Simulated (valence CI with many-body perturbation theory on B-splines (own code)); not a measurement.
Forbidden lines of Fm²⁹⁺

Method: configuration interaction combined with many-body perturbation theory (CI+MBPT): three valence electrons over a frozen Dirac-Fock core [Xe] 4f14, radial functions for each j: 7 s, 7 p, 8 d, 6 f, 4 g, 1 h, with the one-electron correlation potential Σ1 (screened to all orders), the two-electron term Σ2, the three-electron term Σ3, Breit, model QED; selected single and double excitations, second order for the rest, scaled by the run's own slope (own B-spline code, finite nucleus).

The last digits are not significant, and no measured levels were compared; by estimate large intervals hold to a few tenths of a per cent, small ones and those within an open d or f shell to about a per cent. The list stops below the first excitations out of the core.

Lines 1 to 50 of 53 in falling wavelength, among levels below 99.309 eV, chosen from the decays that carry over 1 % of a level's rate. Wavelengths and rates use the calculated energies. Electric multipoles are in the length gauge, E1 and E2 with the static RPA response of the core. Weak lines are less certain than strong ones. Lines between different terms over intervals too small for the method are left out, as are lines whose strength nearly cancels. The highest levels of a list are the least certain. Branching is blank where the lifetime is uncertain.

Levels are named by their leading jj configuration (3d3/2^4 stands for four electrons in 3d with j = 3/2), which in mixed levels can hold well under half, so a name can repeat and another be missing. Letters in brackets count levels of one name in rising energy.

| λ vac (nm) | Upper | Lower | Type | A (s⁻¹) | Branch % |
| --- | --- | --- | --- | --- | --- |
| 448.5 | (5d3/2^2 5d5/2) J=7/2 | (5d3/2^2 5d5/2) J=5/2 [a] | M1 | 1.32e+02 | 56.9 |
| 435.3 | (5d3/2^2 5d5/2) J=9/2 | (5d3/2^2 5d5/2) J=5/2 [a] | E2 | 1.08e-04 |  |
| 207.9 | (5d3/2^2 5d5/2) J=5/2 [b] | (5d3/2^2 5d5/2) J=7/2 | M1 | 1.14e+02 | 1.8 |
| 170.3 | (5d3/2^2 5d5/2) J=5/2 [b] | (5d3/2^2 5d5/2) J=3/2 | M1 | 5.31e+02 | 8.3 |
| 142.1 | (5d3/2^2 5d5/2) J=5/2 [b] | (5d3/2^2 5d5/2) J=5/2 [a] | M1 | 1.74e+02 | 2.7 |
| 95.54 | (5d5/2^3) J=3/2 | (5d3/2 5d5/2^2) J=3/2 [b] | M1 | 3.30e+03 | 2.4 |
| 95.17 | (5d3/2 5d5/2^2) J=3/2 [a] | (5d3/2^2 5d5/2) J=5/2 [b] | M1 | 2.66e+03 | 2.1 |
| 88.35 | (5d3/2 5d5/2^2) J=5/2 [a] | (5d3/2^2 5d5/2) J=5/2 [b] | M1 | 1.43e+04 | 20.9 |
| 79.03 | (5d5/2^3) J=5/2 | (5d3/2 5d5/2^2) J=3/2 [b] | M1 | 8.29e+03 | 5.0 |
| 75.54 | (5d3/2 5d5/2^2) J=5/2 [b] | (5d3/2^2 5d5/2) J=5/2 [b] | M1 | 1.76e+04 | 43.0 |
| 74.77 | (5d3/2 5d5/2^2) J=7/2 [b] | (5d3/2^2 5d5/2) J=5/2 [b] | M1 | 4.83e+03 | 14.6 |
| 74.54 | (5d3/2 5d5/2^2) J=7/2 [a] | (5d3/2^2 5d5/2) J=7/2 | M1 | 2.04e+04 | 18.6 |
| 73.73 | (5d5/2^3) J=9/2 | (5d3/2 5d5/2^2) J=11/2 | M1 | 4.50e+03 | 3.5 |
| 72.93 | (5d3/2^2 5d5/2) J=5/2 [a] | (5d3/2^3) J=3/2 | M1 | 6.05e+04 | 100.0 |
| 69.34 | (5d3/2 5d5/2^2) J=9/2 | (5d3/2^2 5d5/2) J=9/2 | M1 | 4.03e+04 | 62.9 |
| 69.01 | (5d3/2 5d5/2^2) J=9/2 | (5d3/2^2 5d5/2) J=7/2 | M1 | 2.36e+04 | 36.9 |
| 68.26 | (5d5/2^3) J=3/2 | (5d3/2 5d5/2^2) J=5/2 [b] | M1 | 4.99e+03 | 3.7 |
| 67.20 | (5d3/2^2 5d5/2) J=3/2 | (5d3/2^3) J=3/2 | M1 | 4.75e+04 | 99.8 |
| 65.62 | (5d3/2 5d5/2^2) J=3/2 [a] | (5d3/2^2 5d5/2) J=1/2 | M1 | 1.33e+04 | 10.5 |
| 64.15 | (5d5/2^3) J=9/2 | (5d3/2 5d5/2^2) J=9/2 | M1 | 5.11e+04 | 39.5 |
| 63.92 | (5d3/2 5d5/2^2) J=7/2 [a] | (5d3/2^2 5d5/2) J=5/2 [a] | M1 | 8.92e+04 | 81.2 |
| 63.10 | (5d3/2 5d5/2^2) J=1/2 | (5d3/2^2 5d5/2) J=1/2 | M1 | 7.84e+04 | 93.2 |
| 62.73 | (5d3/2^2 5d5/2) J=7/2 | (5d3/2^3) J=3/2 | E2 | 9.97e+01 | 43.1 |
| 62.43 | (5d3/2^2 5d5/2) J=1/2 | (5d3/2^3) J=3/2 | M1 | 1.78e+04 | 98.1 |
| 62.43 | (5d3/2^2 5d5/2) J=1/2 | (5d3/2^3) J=3/2 | E2 | 3.18e+02 | 1.7 |
| 62.00 | (5d3/2 5d5/2^2) J=5/2 [a] | (5d3/2^2 5d5/2) J=7/2 | M1 | 2.40e+03 | 3.5 |
| 61.06 | (5d3/2 5d5/2^2) J=3/2 [a] | (5d3/2^2 5d5/2) J=3/2 | M1 | 7.70e+04 | 60.5 |
| 60.80 | (5d3/2 5d5/2^2) J=11/2 | (5d3/2^2 5d5/2) J=9/2 | M1 | 2.57e+04 | 99.5 |
| 60.36 | (5d5/2^3) J=3/2 | (5d3/2 5d5/2^2) J=5/2 [a] | M1 | 4.31e+04 | 31.6 |
| 60.01 | (5d5/2^3) J=9/2 | (5d3/2 5d5/2^2) J=7/2 [a] | M1 | 7.27e+04 | 56.1 |
| 59.88 | (5d5/2^3) J=5/2 | (5d3/2 5d5/2^2) J=7/2 [b] | M1 | 1.54e+04 | 9.3 |
| 59.62 | (5d5/2^3) J=3/2 | (5d3/2 5d5/2^2) J=1/2 | M1 | 3.28e+04 | 24.0 |
| 59.39 | (5d5/2^3) J=5/2 | (5d3/2 5d5/2^2) J=5/2 [b] | M1 | 2.33e+04 | 14.1 |
| 58.87 | (5d3/2 5d5/2^2) J=1/2 | (5d3/2^2 5d5/2) J=3/2 | M1 | 4.86e+03 | 5.8 |
| 58.17 | (5d3/2 5d5/2^2) J=5/2 [a] | (5d3/2^2 5d5/2) J=3/2 | M1 | 4.44e+04 | 64.9 |
| 57.54 | (5d5/2^3) J=3/2 | (5d3/2 5d5/2^2) J=3/2 [a] | M1 | 5.09e+04 | 37.3 |
| 57.40 | (5d3/2 5d5/2^2) J=3/2 [b] | (5d3/2^2 5d5/2) J=5/2 [b] | M1 | 4.14e+04 | 62.7 |
| 56.99 | (5d3/2 5d5/2^2) J=3/2 [a] | (5d3/2^2 5d5/2) J=5/2 [a] | M1 | 3.37e+04 | 26.5 |
| 55.41 | (5d3/2 5d5/2^2) J=5/2 [b] | (5d3/2^2 5d5/2) J=7/2 | M1 | 2.05e+04 | 50.1 |
| 55.20 | (5d3/2 5d5/2^2) J=7/2 [b] | (5d3/2^2 5d5/2) J=9/2 | M1 | 1.13e+04 | 34.2 |
| 54.99 | (5d3/2 5d5/2^2) J=7/2 [b] | (5d3/2^2 5d5/2) J=7/2 | M1 | 1.40e+04 | 42.3 |
| 54.47 | (5d3/2 5d5/2^2) J=5/2 [a] | (5d3/2^2 5d5/2) J=5/2 [a] | M1 | 6.82e+03 | 10.0 |
| 53.32 | (5d5/2^3) J=5/2 | (5d3/2 5d5/2^2) J=5/2 [a] | M1 | 4.37e+04 | 26.5 |
| 51.11 | (5d5/2^3) J=5/2 | (5d3/2 5d5/2^2) J=3/2 [a] | M1 | 4.69e+04 | 28.4 |
| 49.32 | (5d3/2 5d5/2^2) J=5/2 [b] | (5d3/2^2 5d5/2) J=5/2 [a] | M1 | 2.18e+03 | 5.3 |
| 48.99 | (5d3/2 5d5/2^2) J=7/2 [b] | (5d3/2^2 5d5/2) J=5/2 [a] | M1 | 2.10e+03 | 6.3 |
| 48.19 | (5d3/2^2 5d5/2) J=5/2 [b] | (5d3/2^3) J=3/2 | M1 | 5.36e+03 | 84.0 |
| 48.19 | (5d3/2^2 5d5/2) J=5/2 [b] | (5d3/2^3) J=3/2 | E2 | 1.97e+02 | 3.1 |
| 46.58 | (5d5/2^3) J=5/2 | (5d3/2 5d5/2^2) J=7/2 [a] | M1 | 2.53e+04 | 15.4 |
| 45.14 | (5d3/2 5d5/2^2) J=3/2 [b] | (5d3/2^2 5d5/2) J=1/2 | M1 | 1.07e+03 | 1.6 |

Time and hardware: the calculation behind this took 45 s on one thread of Intel Xeon at 2.3 GHz. The host was shared, so the time is rough.
